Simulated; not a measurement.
Reactions of Cl₂GaHS (`[SH][Ga]([Cl])[Cl]`).

Calculated with an electronic-structure code (gas phase, PBE0-D4/def2-TZVP geometries, no zero-point term in ΔE). CCSD(T)/CBS adds triple-zeta CCSD(T) − MP2 to the extrapolated MP2 energy (def2 sets, frozen cores). This one scheme is used for every species. Functionals use def2-TZVPP. For Ga, Ge, Se outer-core shells are correlated without core-valence functions, which leaves a few kJ/mol of doubt a bond. Scalar relativity is left out up to krypton. One conformer a species, not always the lowest.

```
                                                                                             reaction  B2PLYP (kJ/mol)  MP2/CBS(def2) (kJ/mol)  CCSD(T)/CBS(def2) (kJ/mol)
                                              `[SH][Ga]([Cl])[Cl]` + HCl → `[Cl][Ga]([Cl])[Cl]` + H₂S              -19                     -14                         -15
        `[SH][Ga]([Cl])[Cl]` + `[CH3][Al]([Cl])[BH]O` → `[OH][Ga]([Cl])[Cl]` + `[CH3][Al]([Cl])[BH]S`               64                      60                          61
                               `[SH][Ga]([Cl])[Cl]` + `Oc1ccsc1` → `[OH][Ga]([SH])[Cl]` + `Clc1ccsc1`               44                      33                          42
`[SH][Ga]([Cl])[Cl]` + `CC(C)(C)[O][Ga]([F])[Cl]` → `CC(C)(C)[O][Ga]([Cl])[Cl]` + `[F][Ga]([SH])[Cl]`                2                       1                           1
                             `[SH][Ga]([Cl])[Cl]` + `OC(F)=[Se]` → `[F][Ga]([Cl])[Cl]` + `OC(S)=[Se]`              -14                     -20                         -12
                     `[SH][Ga]([Cl])[Cl]` + `Cl[SiH2][GeH3]` → `[SH][GaH][Cl]` + `Cl[SiH2][GeH2][Cl]`               44                      44                          44
                                    `[SH][Ga]([Cl])[Cl]` + `C[SiH3]` → `[SiH3][Ga]([Cl])[Cl]` + CH₃SH              112                     120                         112
                                   `[SH][Ga]([Cl])[Cl]` + `COB(F)S` → `C[O][Ga]([Cl])[Cl]` + `FB(S)S`              109                     107                         109
                                          `[SH][Ga]([Cl])[Cl]` + `CC` → `[CH3][Ga]([Cl])[Cl]` + CH₃SH               95                      93                          92
                           `[SH][Ga]([Cl])[Cl]` + `O=C/C=C\O` → `[Cl][Ga-]1([Cl])[O]C=CC=[O+]1` + H₂S              -70                     -67                         -73
```

Largest T1 diagnostic: 0.018, for `O=C/C=C\O`.

Wall times of runs on species here (2 to 17 atoms): PBE0-D4/def2-TZVPP single point (29 runs), 0.2 to 9.5 s each on 2 to 4 threads, plus one NVIDIA H100 GPU for 3 of the runs; PBE0-D4/def2-TZVP relaxation (29 runs), 0.6 s to 3.3 min each on 2 to 4 threads, plus one NVIDIA H100 GPU for 5 of the runs; CCSD(T)/def2-TZVPP single point (29 runs), 0.25 s to 3.4 min each on 2 to 4 threads, plus one NVIDIA H100 GPU for 9 of the runs; PBE0-D4/def2-TZVP vibrational analysis (24 runs), 1.5 s to 4.2 min each on 2 to 4 threads, plus one NVIDIA H100 GPU for 2 of the runs. They ran on various AMD EPYC, Arm Neoverse and Intel Xeon processors (where recorded). Some hosts and some GPUs were shared, so the times are rough. The program was a development build.
